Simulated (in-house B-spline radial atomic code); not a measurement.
Two electrons outside the [Xe] 4f14 core: Lr XXXIV (Lr33+)

Computed with a B-spline radial code for spherical atoms: configuration interaction (CI) of the two valence electrons in the field of the frozen Dirac-Fock core, alone and with many-body perturbation theory for the core (screened one- and two-electron correlation potentials), Breit and QED terms; no-pair Dirac Hamiltonian, finite nucleus. Labels give the configuration (outer n counted up each series) and the leading LS term, or the jj pair where no LS term holds 70 %.

Excitation energies (eV):

| level | purity of the LS term | CI alone | CI + MBPT + Breit + QED |
| --- | --- | --- | --- |
| 5d2 3F2 | 0.724 | 0 | 0 |
| 5d2 (3/2,3/2)0 | 0.688 (3P) | 6.0967 | 6.0976 |
| 5d2 3F3 | 0.998 | 23.252 | 23.216 |
| 5d2 (3/2,5/2)2 | 0.498 (3P) | 26.028 | 25.93 |
| 5d2 3P1 | 0.998 | ? | ? |
| 5d2 1G4 | 0.719 | 27.348 | 27.066 |
| 5d2 3F4 | 0.721 | 48.846 | 48.676 |
| 5d2 (5/2,5/2)2 | 0.474 (1D) | 50.848 | 50.76 |
| 5d2 (5/2,5/2)0 | 0.687 (1S) | ? | ? |

Task: Where does 5d2 (5/2,5/2)0 lie?

Result: 57.065 eV in CI alone and 57.248 eV with all corrections.

Task: Where does 5d2 3P1 lie?

Result: 27.036 eV in CI alone and 26.889 eV with all corrections.

Task: What is the first ionisation energy?

Result: 1062.7 eV to the 5d3/2 state of the next ion (1060.3 eV from CI alone). NIST lists 1061 ± 5 eV (tabulated theory).

Timing: the calculation behind this needed 1.8 min of wall time on one thread (processor not recorded).
